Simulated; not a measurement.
Family: sandwiches with metal-metal bonds or inorganic rings. Isolated molecules, 0 K electronic values unless said otherwise. Each species was relaxed from one start; no search for lower structures was made at this level. Multiplicities of some members were assumed. In the def2 sets, heavy atoms carry core potentials. All members: neutral, multiplicity 1. Level: PBE0-D3(BJ)/def2-SVPD // PBE-D3(BJ)/def2-SVP, beside PBE-D3(BJ)/def2-SVPD // PBE-D3(BJ)/def2-SVP at the same geometries.  Orbital energies are measured against the vacuum level.

```tsv
species	HOMO, PBE (eV)	HOMO, PBE0-D3(BJ) (eV)
Zn2Cp2	-5.66	-6.64
Fe(P5)2	-5.54	withheld
Cd2Cp2	-5.40	-6.32
Mg2Cp2	-5.09	-5.86
diberyllocene Be2Cp2	-4.37	-5.36
dilithium silole Li2[C4H4Si]	-4.33	-5.33
dilithium stannole Li2[C4H4Sn]	-4.12	-4.85
```

Problem. Fit y = a + b·x, y being the HOMO at the first level, to the 6 complete rows by least squares, with x = the PBE value in eV. Give a, b and the rms residual, and predict the withheld value.

Solution. Means of the 6 rows: x̄ = -4.8283, ȳ = -5.7267 eV. Σ(x − x̄)² = 2.0471 and Σ(x − x̄)(y − ȳ) = 2.1204, so b = 1.036 and a = ȳ − b·x̄ = -0.725 eV. The rms residual is 0.107 eV. At x = -5.54 the line gives -6.46 eV. The run for Fe(P5)2 gave -6.42 eV, so the line is off by 0.04 eV, within twice the rms residual.

Codes: unnamed code.
